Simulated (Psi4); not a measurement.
Input for Psi4:
```
memory 2 GB

molecule {
-1 1
C    -0.10780469    0.00054251    0.68004084
C    -0.02190610    1.23344102   -0.21846953
C    -0.00646224   -1.23439269   -0.21405251
H     0.84309050    0.00760359    1.30038358
H     0.01296381    2.15358899    0.38110298
H     0.03990771   -2.15188010    0.38880905
H     0.85762803    1.28590022   -0.92185351
H    -0.91331302    1.30302432   -0.86049058
H    -0.89691409   -1.31742471   -0.85580041
H     0.87367531   -1.27835733   -0.91726391
}

set {
  basis def2-svp
}

energy('mp2')
print_variables()
```

Problem. Give the total energy at the level MP2/def2-SVP in Psi4.

Solution. -235.858777 Ry

Problem. What is the computed MP2 correlation energy (MP2/def2-SVP)?

Solution. -0.4597 Eh

A gas-phase anion may not be bound at this level; its values then depend on the basis.
